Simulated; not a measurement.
Species: the mendelevium ion Md4+. Configuration: [Rn] 5f10 7s1 (not the ground configuration).

Method: Dirac Kohn-Sham, LDA (Slater exchange, Perdew-Wang correlation), spin-unpolarised, spherical densities, finite nucleus; open shells are shared between the two j in proportion to 2j + 1; Fermi nuclear charge, rms radius 5.89 fm (estimated from 0.836 A^(1/3) + 0.57 fm); computed with a radial shooting solver on a logarithmic mesh with Libxc functionals.

Energy parts (hartree):
| part | energy |
|---|---|
| total | -35789.7420 |
| kinetic | 46380.2559 |
| electron-nucleus | -94591.9806 |
| Hartree | 12974.1782 |
| exchange-correlation | -552.1955 |

Orbitals (lengths in bohr, moments of r in powers of bohr; <r^-3> diverges for s and p1/2; r(max) is where P^2 peaks):
| orbital | occ. | eigenvalue (hartree) | r(max) | <r^-3> | small-component weight |
|---|---|---|---|---|---|
| 1s1/2 | 2 | -5355.045 | 0.006785 | - | 1.59e-01 |
| 2s1/2 | 2 | -1039.294 | 0.04186 | - | 3.82e-02 |
| 2p1/2 | 2 | -1007.510 | 0.02892 | - | 3.85e-02 |
| 2p3/2 | 4 | -781.4444 | 0.03910 | 49850 | 3.11e-02 |
| 3s1/2 | 2 | -271.4472 | 0.1189 | - | 1.33e-02 |
| 3p1/2 | 2 | -256.4634 | 0.1092 | - | 1.33e-02 |
| 3p3/2 | 4 | -203.1233 | 0.1292 | 12890 | 1.11e-02 |
| 3d3/2 | 4 | -179.4208 | 0.09854 | 2317 | 1.10e-02 |
| 3d5/2 | 6 | -169.2450 | 0.1037 | 1678 | 1.05e-02 |
| 4s1/2 | 2 | -74.23644 | 0.2634 | - | 5.00e-03 |
| 4p1/2 | 2 | -67.20643 | 0.2583 | - | 4.91e-03 |
| 4p3/2 | 4 | -52.64931 | 0.2961 | 3580 | 4.06e-03 |
| 4d3/2 | 4 | -41.51914 | 0.2824 | 616.9 | 3.85e-03 |
| 4d5/2 | 6 | -38.94901 | 0.2928 | 432.9 | 3.66e-03 |
| 4f5/2 | 6 | -24.26971 | 0.2435 | 112.9 | 3.31e-03 |
| 4f7/2 | 8 | -23.55101 | 0.2479 | 104.2 | 3.24e-03 |
| 5s1/2 | 2 | -18.75970 | 0.5341 | - | 1.76e-03 |
| 5p1/2 | 2 | -15.81803 | 0.5438 | - | 1.66e-03 |
| 5p3/2 | 4 | -11.97439 | 0.6184 | 940.1 | 1.34e-03 |
| 5d3/2 | 4 | -7.65069 | 0.6522 | 140.3 | 1.12e-03 |
| 5d5/2 | 6 | -7.07866 | 0.6753 | 96.53 | 1.05e-03 |
| 6s1/2 | 2 | -4.19016 | 1.102 | - | 4.60e-04 |
| 6p1/2 | 2 | -3.25507 | 1.180 | - | 3.85e-04 |
| 6p3/2 | 4 | -2.56163 | 1.373 | 162.5 | 2.83e-04 |
| 5f5/2 | 4.28571 | -2.26181 | 0.7824 | 15.16 | 6.28e-04 |
| 5f7/2 | 5.71429 | -2.16947 | 0.7978 | 13.67 | 6.02e-04 |
| 6d3/2 | 0 | -1.47861 | 1.706 | 15.85 | 1.65e-04 |
| 6d5/2 | 0 | -1.41488 | 1.780 | 10.76 | 1.52e-04 |
| 7s1/2 | 1 | -1.37106 | 2.443 | - | 1.07e-04 |
| 7p1/2 | 0 | -1.11978 | 2.738 | - | 8.75e-05 |
| 7p3/2 | 0 | -0.97791 | 3.121 | 35.85 | 7.35e-05 |
| 6f5/2 | 0 | -0.64916 | 3.136 | 0.8880 | 5.37e-05 |
| 6f7/2 | 0 | -0.64371 | 3.177 | 0.8450 | 5.36e-05 |

The highest occupied level is 7s1/2 at -37.308 eV. The configuration is held as typed, so some empty levels lie below it. The electron density at the nucleus is 1.322e+07 e/bohr^3. The density falls to 0.001 e/bohr^3 at r = 3.72 bohr. Summed over all electrons, <r^2> = 49.03 bohr^2, which gives a Langevin (diamagnetic) susceptibility term of -38.8 x 10^-6 cm^3/mol.

Run on one thread of a shared host, so times are rough (Arm Neoverse N1): 0.28 s of CPU time, 0.28 s wall, 14 iterations on 2266 mesh points.
